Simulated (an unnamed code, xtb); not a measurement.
One start relaxed at several levels (xtb for GFN2-xTB, else the unnamed code in def2-TZVP; correlated levels with the program's default frozen cores; the unnamed code runs restricted): SiH2(CH3)2, start shape: trigonal monopyramidal, C at the apex.

```xyz
11

Si    -0.2005    -0.9606    -0.0951
C      0.3583     0.2238     1.1516
H      0.5249    -0.2937     2.0964
H      1.2885     0.6868     0.8226
H     -0.4013     0.9934     1.2887
C     -0.2959     0.3696    -1.3161
H      0.0024     1.3103    -0.8533
H      0.3710     0.1475    -2.1490
H     -1.3188     0.4541    -1.6829
H     -1.2934    -1.2609     0.6800
H      0.9649    -1.6706     0.0571
```
Charge 0, spin multiplicity 1.

MP2 started from a stationary point reached with PBE0/def2-TZVP. The start has about Cs symmetry, which a relaxation tends to keep; saddle points are then followed down their imaginary modes, and whether a run stops on one can hang on numerical noise. Bonds are judged by distance (1.2 times the sum of covalent radii, 1.32 for bridging hydrogen, 1.5 where pieces are held stiffly; atoms across a flat four-ring of two O, N, S or halogen bridges, and doubly bridged s-block atoms, are not joined).

```csv
level,first stationary point,lowering from it (kcal/mol),final structure,point group,C–Si bonds (Å),C–H bonds (Å),Si–H bonds (Å),lowest mode (cm⁻¹),"rough cost (core-s, shared machine)"
GFN2-xTB,"first-order saddle, 126i cm⁻¹",0.8,"same bonds, tetrahedral",C2v,1.899,1.086 to 1.087,1.470,117,-
PBE,"first-order saddle, 160i cm⁻¹",1.4,"same bonds, tetrahedral",C2v,1.884,1.099 to 1.100,1.500,151,300
PBE0,"first-order saddle, 165i cm⁻¹",1.5,"same bonds, tetrahedral",C2v,1.873,1.092 to 1.093,1.491,155,400
MP2,"first-order saddle, 173i cm⁻¹",1.6,"same bonds, tetrahedral",C2v,…,…,…,…,800 (from a pre-relaxed start)
```

Question: Estimate the withheld MP2 entries.

Answer: 
- MP2, C–Si bonds (Å): 1.875
- MP2, C–H bonds (Å): 1.091 to 1.092
- MP2, Si–H bonds (Å): 1.483
- MP2, lowest mode (cm⁻¹): 159
